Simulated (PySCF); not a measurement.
Predicted microwave data (PBE0/def2-SVPD in PySCF (dipole) on a GFN2-xTB geometry, gas phase) for one isomer of C5H8O2:

| Item | Value |
| --- | --- |
| Rotational constants | A = 7539, B = 1515, C = 1281 MHz |
| Dipole components | \|μa\| = 0.21 D, \|μb\| = 1.29 D, \|μc\| = 0.01 D |
| Inertial defect | -6.28 u·Å² |
| κ | -0.93 |

Question: Which candidate fits, each taken in the one conformer that was computed?
A. `[CH3:1][O:2]/[CH:3]=[CH:4]\[CH2:5][CH:6]=[O:7]` with C1–O2–C3–C4 -171°, C3–C4–C5–C6 -100°, C4–C5–C6–O7 -128°
B. `[CH3:1][O:2][C:3]1([CH:4]=[O:5])[CH2:6][CH2:7]1` with C1–O2–C3–C4 -78°, O2–C3–C4–O5 178°
C. `[CH2:1]=[CH:2][CH2:3][C:4](=[O:5])[O:6][CH3:7]` with C1–C2–C3–C4 -122°, C2–C3–C4–O5 -60°, C3–C4–O6–C7 -179°
D. `[CH2:1]=[CH:2][O:3][CH2:4][C:5]([CH3:6])=[O:7]` with C1–C2–O3–C4 0°, C2–O3–C4–C5 179°, O3–C4–C5–C6 -1°
E. `[CH3:1]/[CH:2]=[CH:3]\[C:4](=[O:5])[O:6][CH3:7]` with C2–C3–C4–O5 0°, C3–C4–O6–C7 180°

Answer: E. It is C/C=C\C(=O)OC, a near-prolate asymmetric top. The candidates at the same level (rigid rotor, commonest isotopes):

| SMILES | A (MHz) | B (MHz) | C (MHz) | μa (D) | μb (D) | μc (D) | Δ (u·Å²) | point group | rotor |
| --- | --- | --- | --- | --- | --- | --- | --- | --- | --- |
| C=CCC(=O)OC | 5911 | 1474 | 1333 | 0.23 | 1.73 | 0.54 | -49.10 | C1 | near-prolate asymmetric top |
| COC1(C=O)CC1 | 3960 | 2334 | 1777 | 2.44 | 0.66 | 0.63 | -59.73 | C1 | asymmetric top |
| C=COCC(C)=O | 6775 | 1419 | 1191 | 1.98 | 1.48 | 0.04 | -6.31 | near Cs | near-prolate asymmetric top |
| CO/C=C\CC=O | 8075 | 1108 | 1038 | 4.70 | 0.58 | 0.20 | -31.80 | C1 | near-prolate asymmetric top |
| C/C=C\C(=O)OC | 7539 | 1515 | 1281 | 0.21 | 1.29 | 0.01 | -6.28 | near Cs | near-prolate asymmetric top |

`C=CCC(=O)OC` has A 22 % too low; `C=COCC(C)=O` has A 10 % too low; `CO/C=C\CC=O` has B 27 % too low; `COC1(C=O)CC1` has B 54 % too high. No structure here is proved a minimum.

Time and hardware: 5 timed runs behind this (TDDFT PBE0/def2-SVPD; inputs of 15 atoms) took 23 to 70 s of wall time each (median 33 s), on one thread of various AMD EPYC, Arm Neoverse and Intel Xeon processors (where recorded). Some hosts were shared with other jobs.
